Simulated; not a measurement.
Reactions of CH$_{2}$F$_{2}$GeO, SMILES `[F][Ge]1([F])[CH2][O]1`.

Program: an electronic-structure code. Geometries: PBE0-D4/def2-TZVP. ΔE: electronic, gas phase. CCSD(T)/CBS adds triple-zeta CCSD(T) − MP2 to the extrapolated MP2 energy (def2 sets, frozen cores). This one scheme is used for every species, atoms too. DFT in def2-TZVPP. No spin–orbit coupling; open shells (•) take unrestricted orbitals. Spin–orbit coupling would lower the free atoms: a little for C, F, O; clearly for Ge. For Ge outer-core shells are correlated without core-valence functions, so the limit isn't a true one: a few kJ/mol of doubt a bond, and 10 to 20 or more in all where bonds break to atoms. Scalar relativity is left out up to krypton. One conformer a species, not always the lowest.

```tsv
reaction	r2SCAN-D4 (eV)	CCSD(T)/CBS(def2) (eV)
`[F][Ge]1([F])[CH2][O]1` + H₂S → `[F][Ge]1([SH])[CH2][O]1` + H–F	-0.05	-0.12
`[F][Ge]1([F])[CH2][O]1` → C• + 2 F• + Ge• + 2 H• + O•	26.97	26.92
`[F][Ge]1([F])[CH2][O]1` + H₂ → `[F][GeH]1[CH2][O]1` + H–F	0.26	0.14
`[F][Ge]1([F])[CH2][O]1` + H₂O → `[OH][Ge]1([F])[CH2][O]1` + H–F	0.20	0.13
```

Largest T1 diagnostic: 0.014, for `[F][GeH]1[CH2][O]1`.

Wall-clock times of runs on species here (2 to 8 atoms): PBE0-D4/def2-TZVPP single point (8 runs), 0.05 to 4.6 s each; CCSD(T)/def2-TZVPP single point (8 runs), 0.1 s to 2.8 min each. They ran on 2 to 4 threads of Arm Neoverse V1 (where recorded). Some hosts were shared with other jobs. The program was a development build.
